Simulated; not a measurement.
Reactions of C3H12InNO2Si, SMILES `C[O][In]([O][SiH3])[N](C)C`.

Program: an electronic-structure code. Geometries: PBE0-D4/def2-TZVP. ΔE: electronic, gas phase. CCSD(T)/CBS adds triple-zeta CCSD(T) − MP2 to the extrapolated MP2 energy (def2 sets, frozen cores). Functionals use def2-TZVPP. Elements past krypton have def2 core potentials. For I, In outer-core shells are correlated without core-valence functions, which leaves a few kJ/mol of doubt a bond. One conformer a species, not always the lowest. Close contacts that the SMILES don't draw, and that count in the energies: S···B 2.15 Å in `CBCS`.

```tsv
reaction	PBE-D4 (eV)	PBE0-D4 (eV)
`C[O][In]([O][SiH3])[N](C)C` + `C=C[Si](N)(O)Cl` → `C=C[Si](N)(Cl)OC` + `C[N](C)[In]([OH])[O][SiH3]`	-0.09	-0.10
`C[O][In]([O][SiH3])[N](C)C` + `[CH3][Al]([OH])[SiH3]` → `C[N](C)[In]([CH3])[O][SiH3]` + `C[O][Al]([OH])[SiH3]`	-1.11	-1.17
`C[O][In]([O][SiH3])[N](C)C` + `OC(Cl)I` → `C[N](C)[In]([OH])[O][SiH3]` + `COC(Cl)I`	-0.08	-0.10
`C[O][In]([O][SiH3])[N](C)C` + `CBCS` → `CBCSC` + `C[N](C)[In]([OH])[O][SiH3]`	-0.34	-0.40
`C[O][In]([O][SiH3])[N](C)C` + `CCCC(=O)O` → `C[O][In]([OH])[O][SiH3]` + `CCCC(=O)N(C)C`	-0.39	-0.36
```

Give the CCSD(T)/CBS values in the same order. (Estimate.)

The calculation gave: -0.10, -1.17, -0.16, -0.46, -0.33 eV.

Largest T1 diagnostic: 0.016, for `C[O][In]([OH])[O][SiH3]`.

Wall-clock times of runs on species here: PBE0-D4/def2-TZVP vibrational analysis (6 runs), 94 s to 3.9 min each. They ran on 2 to 4 threads of Arm Neoverse V1 or Intel Xeon Platinum 8488C (where recorded). Some shared hosts; development build.
